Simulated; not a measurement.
`[CH3][InH][C]#CS` and `FC#CS` differ in one atom or group.

PBE0-D4/def2-TZVP geometries, multiplicity 1. Each molecule was computed in one conformer, which needn't be the lowest.

Elements past krypton have def2 core potentials.

```tsv
property	`[CH3][InH][C]#CS`
size of the dipole moment (ωB97M-V/def2-TZVPP) / D	1.53
ideal-gas entropy at 298 K and 1 bar (rigid rotor, harmonic PBE0-D4/def2-TZVP) / J/(mol·K)	406
HOMO–LUMO gap (ωB97M-V/def2-TZVPP) / eV	8.65
HOMO energy (ωB97M-V/def2-TZVPP) / eV	-8.75
HOMO energy (B3LYP/def2-TZVPP) / eV	-6.46
HOMO energy (PBE/def2-TZVPP) / eV	-5.63
```

Question: Give the same properties after the change, and the shifts. (Best estimate.)

Answer: Computed: 
| property | `FC#CS` | shift |
| --- | --- | --- |
| size of the dipole moment (ωB97M-V/def2-TZVPP) / D | 0.87 | -0.66 |
| ideal-gas entropy at 298 K and 1 bar (rigid rotor, harmonic PBE0-D4/def2-TZVP) / J/(mol·K) | 287 | -119 |
| HOMO–LUMO gap (ωB97M-V/def2-TZVPP) / eV | 10.92 | 2.27 |
| HOMO energy (ωB97M-V/def2-TZVPP) / eV | -9.00 | -0.25 |
| HOMO energy (B3LYP/def2-TZVPP) / eV | -6.65 | -0.19 |
| HOMO energy (PBE/def2-TZVPP) / eV | -5.66 | -0.03 |

With PBE0 the HOMO falls by 0.19 eV and the LUMO rises by 1.50 eV, so the gap widens by about 1.69 eV. PBE moves the HOMO by -0.03 eV and ωB97M-V by -0.25 eV. The zero-point energy changes by -102.7 kJ/mol with -15 modes. Dipoles are sizes alone; their direction can turn. Modes under 60 cm⁻¹, often nearly free rotors, make the harmonic entropy too high.

Positive LUMOs are unbound, so they and the gaps depend on the basis.

B3LYP here is the variant with VWN-RPA as its local correlation; programs differ in this.

Wall-clock times of runs on species here (5 to 10 atoms): PBE0-D4/def2-TZVPP single point (2 runs), 1.2 to 3.4 s each; B97M-V/def2-TZVPP single point (2 runs), 3.7 to 11 s each; wB97M-V/def2-TZVPP single point (2 runs), 4.4 to 12 s each; PBE0-D4/def2-TZVP relaxation (2 runs), 11 to 97 s each; PBE0-D4/def2-TZVP vibrational analysis (2 runs), 33 s to 2.9 min each. They ran on 2 to 4 threads of Arm Neoverse V2. The hosts were shared, so the times are rough. The program was a development build.
